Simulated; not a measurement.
The francium ion Fr4+, configuration [Xe] 4f14 5d10 6s1 6p4 (not the ground configuration). All-electron calculation, scalar-relativistic Kohn-Sham, PBE, spin-unpolarised, spherical densities, finite nucleus; Fermi nuclear charge, rms radius 5.6951 fm. Program: a radial shooting solver on a logarithmic mesh with Libxc functionals.

Unscreened Slater integrals over Kohn-Sham orbitals (eV).

\begin{tabular}{lr}
integral & value \\ \hline
F0(6p,6p) & 12.252 \\
F2(6p,6p) & 6.7710 \\
F0(6p,6s) & 13.221 \\
G1(6p,6s) & 8.4190 \\
F0(6p,5d) & 14.804 \\
F2(6p,5d) & 5.1088 \\
G1(6p,5d) & 1.6883 \\
G3(6p,5d) & 1.5698 \\
F0(6p,5p) & 15.191 \\
F2(6p,5p) & 4.2794 \\
G0(6p,5p) & 0.75683 \\
G2(6p,5p) & 1.0441 \\
F0(6s,6s) & 14.611 \\
F0(6s,5d) & 17.115 \\
G2(6s,5d) & 3.2304 \\
F0(6s,5p) & 17.697 \\
G1(6s,5p) & 1.5407 \\
F0(5d,5d) & 23.918 \\
F2(5d,5d) & 12.686 \\
F4(5d,5d) & 8.5948 \\
F0(5d,5p) & 25.999 \\
F2(5d,5p) & 13.499 \\
G1(5d,5p) & 16.711 \\
G3(5d,5p) & 10.504 \\
F0(5p,5p) & 28.887 \\
F2(5p,5p) & 15.620 \\
\end{tabular}

Derived for the open shells (J is the average intra-shell exchange parameter used in DFT+U). 6p: J = F2/5 = 1.354 eV.

Timing: the run behind this took 0.14 s on one thread (processor not recorded).
